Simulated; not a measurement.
Values are calculated unless marked as measured or tabulated.
Species: Lr+. Configuration: [Xe] 4f14 5d10 5f14 6p6 7s2 6d2 (not the ground configuration). Code: a radial shooting solver on a logarithmic mesh with Libxc functionals. Model: Dirac Kohn-Sham, PBEsol, spin-unpolarised, spherical densities, finite nucleus; open shells fill j = l - 1/2 first; Fermi nuclear charge, rms radius 5.95 fm (estimated from 0.836 A^(1/3) + 0.57 fm).

Unscreened Slater integrals over Kohn-Sham orbitals (cm^-1). Large and small components are both included. Empty in this configuration: 6s1/2.

\begin{tabular}{lr}
integral & value \\ \hline
F0(6d3/2,6d3/2) & 88496 \\
F2(6d3/2,6d3/2) & 46251 \\
F0(6d3/2,7s1/2) & 73703 \\
G2(6d3/2,7s1/2) & 27071 \\
F0(6d3/2,5f7/2) & 111250 \\
F2(6d3/2,5f7/2) & 34032 \\
G3(6d3/2,5f7/2) & 13153 \\
G5(6d3/2,5f7/2) & 10034 \\
F0(6d3/2,5f5/2) & 111650 \\
F2(6d3/2,5f5/2) & 33150 \\
G1(6d3/2,5f5/2) & 15463 \\
G3(6d3/2,5f5/2) & 12217 \\
F0(6d3/2,6s1/2) & 109130 \\
G2(6d3/2,6s1/2) & 25951 \\
F0(7s1/2,7s1/2) & 66156 \\
F0(7s1/2,5f7/2) & 83895 \\
G3(7s1/2,5f7/2) & 4279.8 \\
F0(7s1/2,5f5/2) & 84089 \\
G3(7s1/2,5f5/2) & 4062.4 \\
F0(7s1/2,6s1/2) & 82618 \\
G0(7s1/2,6s1/2) & 3330.3 \\
F0(5f7/2,5f7/2) & 205040 \\
F2(5f7/2,5f7/2) & 102210 \\
F4(5f7/2,5f7/2) & 67018 \\
F6(5f7/2,5f7/2) & 49333 \\
F0(5f7/2,5f5/2) & 207920 \\
F2(5f7/2,5f5/2) & 103690 \\
F4(5f7/2,5f5/2) & 68027 \\
G2(5f7/2,5f5/2) & 103480 \\
G4(5f7/2,5f5/2) & 67916 \\
G6(5f7/2,5f5/2) & 50016 \\
F0(5f7/2,6s1/2) & 182410 \\
G3(5f7/2,6s1/2) & 54594 \\
F0(5f5/2,5f5/2) & 210920 \\
F2(5f5/2,5f5/2) & 105330 \\
F4(5f5/2,5f5/2) & 69168 \\
F0(5f5/2,6s1/2) & 184230 \\
G3(5f5/2,6s1/2) & 53268 \\
F0(6s1/2,6s1/2) & 169920 \\
\end{tabular}

Cost: the calculation behind this needed 0.3 s on one thread (processor not recorded).
